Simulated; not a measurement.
Series Snvinyl3X: r2SCAN-D4/def2-TZVP single points on relaxed structures, gas phase. Core potentials for Sn, no spin–orbit coupling. Binding counts from free atoms in the multiplicity of their measured ground term, without zero-point energy. The structures are stationary points that may keep the symmetry of their start. Remarks come from the PBE and PBE0 runs and from stability tests at other levels; not every state was tested. HOMO above LUMO (over both spins in singlets and doublets, within one spin in higher multiplets; at PBE or PBE0), or a gap under 0.15 eV within one spin, warns that the state may not be the lowest or that an electron is smeared out.

```
                   species  atoms    state            geometry  HOMO (eV)  LUMO (eV)  gap (eV)  vertical triplet (eV)  binding per atom (eV)  point group (within 0.1 Å)                                                 remarks
   Sn(vinyl)3Br (C6H9BrSn)     17  singlet     PBE-D4/def2-SVP      -6.85      -1.50      5.35                   3.93                   4.10                           –                                                       –
Sn(vinyl)3(OEt) (C8H14OSn)     24  singlet  r2SCAN-D4/def2-SVP      -5.82      -1.63      4.20                   3.95                   4.15                           –  gap within one spin near zero at PBE or PBE0 (triplet)
```

(1) Estimate the rows for Sn(vinyl)3(NMe2) (C8H15NSn) (singlet, PBE-D4/def2-SVP geometry).

(1) 
```tsv
species	atoms	state	geometry	HOMO (eV)	LUMO (eV)	gap (eV)	vertical triplet (eV)	binding per atom (eV)	point group (within 0.1 Å)
Sn(vinyl)3(NMe2) (C8H15NSn)	25	singlet	PBE-D4/def2-SVP	-4.73	-1.35	3.37	3.78	4.07	–
```

The gap (eV) runs from 3.37 (Sn(vinyl)3(NMe2)) to 5.35 (Sn(vinyl)3Br). The vertical triplet (eV) runs from 3.78 (Sn(vinyl)3(NMe2)) to 3.95 (Sn(vinyl)3(OEt)).

Timing: 12 of the runs behind this (inputs of 17 to 25 atoms) took 2.6 to 43 s of wall time each (median 12 s), on one NVIDIA H100 GPU, with 2 threads of AMD EPYC 7R13. Of these: r2SCAN-D4/def2-TZVP single point (6 runs, 17 to 25 atoms), 3 to 19 s each; r2SCAN-D4/def2-SVP relaxation (24 atoms), 32 s; PBE-D4/def2-SVP relaxation (2 runs, 17 to 25 atoms), 28 to 43 s each. Each time covers all that its run computed. The hosts and some GPUs were shared, so the times are rough. The program was a development build.
